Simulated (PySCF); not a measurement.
# UHF on Rn (radon, neutral)

Configuration: [Xe] 4f14 5d10 6s1 6p6 7p1, high-spin 3P determinant (an excited configuration). Calculation: PySCF 2.14, in aug-cc-pwCVTZ-PP with ECP60MDF; a scalar-relativistic core potential.

```
Total energy                                                  : -286.569989 hartree
One-electron energy                                           : -493.2458 hartree
Hartree (Coulomb) energy                                      : 225.8379 hartree
Exchange energy                                               : -19.1621 hartree
⟨S²⟩                                                          : 2.0147
⟨L²⟩                                                          : 2.002
Sum of ⟨r⟩                                                    : 39.82 bohr
Sum of ⟨r²⟩                                                   : 100.5 bohr²
Traceless quadrupole moment −½Σ⟨3z² − r²⟩ along its main axis : -15.5 e·bohr²
```

| shell | electrons | mean orbital energy (hartree) | spread (hartree) | rms radius, mean of both spins (bohr) |
| --- | --- | --- | --- | --- |
| 5s α | 1 | -8.58221 | 0 | 0.830 |
| 5s β | 1 | -8.55482 | 0 | 0.830 |
| 5p α | 3 | -5.79050 | 0.00059 | 0.931 |
| 5p β | 3 | -5.77520 | 0.00229 | 0.931 |
| 5d α | 5 | -2.33713 | 0.00162 | 1.15 |
| 5d β | 5 | -2.31620 | 0.00292 | 1.15 |
| 6s α | 1 | -1.31292 | 0 | 1.97 |
| 6p α | 3 | -0.62381 | 0.00013 | 2.50 |
| 6p β | 3 | -0.51802 | 0.00822 | 2.50 |
| 7p α | 1 | -0.05498 | 0 | 6.27 |

Energies and moments cover only the electrons outside the core potential. Spin-orbit coupling, absent here, splits the open shell strongly. The outer electron is Rydberg-like, and this basis confines it to a smaller radius and binds it less than a complete one would.
